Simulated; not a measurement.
Reactions of FHOSn (`[OH][Sn][F]`).

Isolated molecules relaxed with PBE0-D4/def2-TZVP; ΔE leaves out vibrations. CBS: MP2 limit from def2 TZ/QZ plus the TZ coupled-cluster correction, frozen cores. This one scheme is used for every species. Functionals use def2-TZVPP. B3LYP here is the variant with VWN-RPA as its local correlation; programs differ in this. def2 core potentials past Kr. For Br, Ge, In, Sb, Sc, Sn outer-core shells are correlated without core-valence functions, which leaves a few kJ/mol of doubt a bond. Scalar relativity is left out up to krypton. One conformer a species, not always the lowest.

| reaction | MP2/CBS(def2) (eV) | B3LYP-D4 (eV) | HF/CBS(def2) (eV) |
| --- | --- | --- | --- |
| `[OH][Sn][F]` + `CC1=C(Cl)C1` → `[OH][Sn][Cl]` + `CC1=C(F)C1` | 0.21 | 0.06 | -0.07 |
| `[OH][Sn][F]` + `[OH][GeH]([SiH3])[SH]` → `[OH][Sn][SH]` + `[OH][GeH]([F])[SiH3]` | -0.01 | -0.07 | -0.18 |
| `[OH][Sn][F]` + `O[Si]O[SiH3]` → `[OH][Sn][O][SiH3]` + `O[Si]F` | -0.17 | -0.13 | -0.09 |
| `[OH][Sn][F]` + silanol → `[OH][Sn][O][SiH3]` + H–F | 0.04 | 0.14 | 0.22 |
| `[OH][Sn][F]` + `CCCC#N` → `C[CH2][Sn][OH]` + `N#CCF` | 2.46 | 2.29 | 2.40 |
| `[OH][Sn][F]` + `[OH][In]([Br])[Br]` → `[OH][Sn][Br]` + `[OH][In]([F])[Br]` | 0.45 | 0.41 | 0.46 |
| `[OH][Sn][F]` + `[CH3][Sc]([Cl])[Cl]` → `[CH3][Sn][F]` + `[OH][Sc]([Cl])[Cl]` | -0.98 | -1.00 | -1.09 |
| `[OH][Sn][F]` + `CC(C)C(C)C(C)C` → `C[CH](C)[Sn][F]` + `CC(C)C(C)O` | 1.52 | 1.35 | 1.21 |
| `[OH][Sn][F]` + `CCCF` → `C[CH2][Sn][F]` + `OCF` | 1.45 | 1.33 | 1.33 |
| `[OH][Sn][F]` + `[CH3][SbH][CH2]N` → `[NH2][Sn][F]` + `[CH3][SbH][CH2]O` | 0.51 | 0.43 | 0.37 |

(1) Give the CCSD(T)/CBS values in the same order. (An estimate is asked.)

Largest T1 diagnostic: 0.018, for `[OH][Sn][F]`.

Results:

(1) The calculation gave: 0.13, -0.03, -0.16, 0.07, 2.36, 0.44, -0.97, 1.42, 1.39, 0.46 eV.

Wall-clock times of runs on species here (2 to 26 atoms): PBE0-D4/def2-TZVPP single point (30 runs), 0.15 to 8.5 s each on 2 to 6 threads, plus one NVIDIA H100 GPU for 2 of the runs; PBE0-D4/def2-TZVP vibrational analysis (24 runs), 1.2 s to 3.4 min each on 2 to 4 threads, plus one NVIDIA H100 GPU for one of the runs. They ran on various AMD EPYC, Arm Neoverse and Intel Xeon processors (where recorded). Some hosts and some GPUs were shared with other jobs. The program was a development build.
